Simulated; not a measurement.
Values are calculated unless marked as measured or tabulated.
All-electron atom: Gd2+ in [Kr] 4d10 4f7 5s1 5p6 5d1 6p1 (not the ground configuration). Level of theory: scalar-relativistic Kohn-Sham, BLYP, spin-polarised, spherical densities, finite nucleus; open shells are filled with parallel spins first (spin-orbit coupling, left out, can overturn this in heavy ions); Fermi nuclear charge, rms radius 5.1569 fm (a radial shooting solver on a logarithmic mesh with Libxc functionals).

Local quantities along the radius. ELF = 1/(1 + alpha^2) is the electron localisation function; alpha = (tau - tau_W)/tau_unif compares the Pauli kinetic energy density with that of the uniform gas (summed over spins). tau is taken from the large components.

```
   r/bohr * ELF (the largest magnitude, 0.999, reaches the edge; | marks zero)
 0.001961 |                                                      *
 0.002658 |                                                      *
 0.003603 |                                                      *
 0.004922 |                                                      *
  0.00667 |                                                      *
  0.00904 |                                                     *
  0.01225 |                                                    *
  0.01674 |                                              *
  0.02268 |                              *
  0.03074 |                 *
  0.04167 |                       *
  0.05692 |                                      *
  0.07714 |                                      *
   0.1046 |                      *
   0.1417 |                      *
   0.1936 |                                       *
   0.2623 |                                 *
   0.3556 |            *
   0.4819 |                                   *
   0.6583 |                                     *
   0.8922 |                   *
    1.209 |                       *
    1.639 |                                *
    2.239 |             *
    3.034 |     *
    4.112 |               *
    5.573 |          *
    7.613 |*
    10.32 *
```

On this mesh the ELF has minima near r = 0.031, 0.12, 0.36, 1.0, 3.0 bohr, which separate the shells, and maxima near 0.066 (0.74), 0.23 (0.74), 0.56 (0.73), 1.6 (0.60), 4.8 (0.30).

Run time: the run behind this took 0.38 s of wall time on one thread of Arm Neoverse N1. The host was shared with other jobs.
